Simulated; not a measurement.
All-electron atom: the zinc ion Zn3+ in [Ne] 3s2 3p4 3d9 4s2 (not the ground configuration).

Calculated with a radial shooting solver on a logarithmic mesh with Libxc functionals: Dirac Kohn-Sham, RPBE, spin-unpolarised, spherical densities, point nucleus; open shells fill j = l - 1/2 first.

Energy parts (eV):
total: -48620.217
kinetic: 49533.665
electron-nucleus: -115688.013
Hartree: 19420.208
exchange-correlation: -1886.077

Orbitals (lengths in bohr, moments of r in powers of bohr; <r^-3> diverges for s and p1/2):
\begin{tabular}{lrrrr}
orbital & occ. & eigenvalue (eV) & <r^-3> & <r^4> \\ \hline
1s1/2 & 2 & -9598.438 & - & 0.00002979 \\
2s1/2 & 2 & -1226.398 & - & 0.006297 \\
2p1/2 & 2 & -1088.579 & - & 0.004486 \\
2p3/2 & 4 & -1064.632 & 771.5 & 0.004752 \\
3s1/2 & 2 & -191.6866 & - & 0.4147 \\
3p1/2 & 2 & -147.3559 & - & 0.5041 \\
3p3/2 & 2 & -144.0854 & 106.2 & 0.5315 \\
3d3/2 & 4 & -69.5549 & 12.10 & 1.037 \\
3d5/2 & 5 & -69.0995 & 11.82 & 1.056 \\
4s1/2 & 2 & -41.2642 & - & 23.60 \\
\end{tabular}

The highest occupied level is 4s1/2 at -41.264 eV. Summed over all electrons, <r^2> = 17.80 bohr^2, which gives a Langevin (diamagnetic) susceptibility term of -14.1 x 10^-6 cm^3/mol. The density falls to 0.001 e/bohr^3 at r = 3.29 bohr.

Run on one thread of a shared host, so times are rough (Intel(R) Xeon(R) Platinum 8488C): 0.09 s of CPU time, 0.09 s wall, 13 iterations on 2476 mesh points.
